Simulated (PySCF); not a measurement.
Ligand exchange on a metal centre used in film growth or etching (Zr CH3-H). All species are isolated molecules in the gas phase. One relaxed conformer stands for each flexible species; it need not be the lowest.

The HOMO–LUMO gap from two functionals at the same geometries (PBE-D3(BJ)/def2-SVP), both in PySCF: PBE-D3(BJ)/def2-TZVP and B3LYP-D3(BJ)/def2-TZVP. B3LYP has the VWN-RPA correlation part, as in Gaussian. 

```csv
species,PBE-D3(BJ)/def2-TZVP (eV),B3LYP-D3(BJ)/def2-TZVP (eV)
0 of 4 CH3 replaced by H ([Zr(CH3)4]),4.33,6.17
1 of 4 CH3 replaced by H ([Zr(CH3)3(H)]),4.20,6.02
2 of 4 CH3 replaced by H ([Zr(CH3)2(H)2]),3.98,5.77
4 of 4 CH3 replaced by H ([Zr(H)4]),3.69,5.58
```

Over these rows, drawn at random from the members with no instability flagged (it was tested for open shells, ions and some series alone), PBE minus B3LYP-D3(BJ): mean -1.83 eV, from -1.89 eV to -1.79 eV.
